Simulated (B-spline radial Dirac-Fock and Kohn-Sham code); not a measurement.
**Sg⁵⁺: scattering cross sections and density moments**

System: Sg⁵⁺, configuration [Rn] 5f14 6d1 (predicted ground configuration).

Input of the calculation (task.json; shells as n, l, electrons):

```json
{"items": [{
  "Z": 106,
  "q": 5,
  "cfg": [[1, 0, 2], [2, 0, 2], [2, 1, 6], [3, 0, 2], [3, 1, 6], [3, 2, 10], [4, 0, 2], [4, 1, 6], [4, 2, 10], [4, 3, 14], [5, 0, 2], [5, 1, 6], [5, 2, 10], [5, 3, 14], [6, 0, 2], [6, 1, 6], [6, 2, 1]],
  "A": 269,
  "rrms": 5.9666,
  "do": ["scatter"],
  "s": [0.0, 0.05, 0.1, 0.15, 0.2, 0.25, 0.3, 0.35, 0.4, 0.45, 0.5, 0.6, 0.7, 0.8, 0.9, 1.0, 1.1, 1.2, 1.4, 1.6, 1.8, 2.0, 2.5, 3.0, 3.5, 4.0, 5.0, 6.0],
  "pz": [0, 0.1, 0.2, 0.3, 0.4, 0.5, 0.6, 0.8, 1.0, 1.2, 1.4, 1.6, 1.8, 2.0, 2.5, 3.0, 4.0, 5.0, 7.0, 10.0, 15.0, 20.0, 30.0, 40.0, 60.0, 100.0],
  "hv_scatter": [2000, 5000, 8047.8, 17479.3, 20000, 100000, 500000, 1000000]
}]}
```

Command: `python xray_run.py task.json out`

Model: configuration-average Dirac-Fock orbitals. Program: a B-spline atomic structure program.

```
Sum of ⟨r⟩                          : 46.36 bohr
Sum of ⟨r²⟩                         : 40.99 bohr²
Sum of ⟨1/r⟩                        : 1034.3 per bohr
Langevin diamagnetic susceptibility : -32.5 × 10⁻⁶ cm³/mol
Lamb shielding (α²/3)Σ⟨1/r⟩         : 18360 ppm
```

Coherent scattering is the Thomson cross section weighted by f₀², without anomalous dispersion; incoherent scattering is Klein-Nishina weighted by S. The Lamb formula is the non-relativistic shielding expression. Electron correlation is left out.

```
hν (keV)  coherent (b)  incoherent (b)  incoherent per electron (b)
       2          6309           2.213                       0.0219
       5          4791           7.825                       0.0775
  8.0478          3538           12.74                        0.126
 17.4793          1736           23.56                        0.233
      20          1495           25.63                        0.254
     100         146.5           39.95                        0.396
     500         8.600           28.15                        0.279
    1000         2.327           21.00                        0.208
```

Incoherent scattering overtakes coherent scattering between 100 and 500 keV.
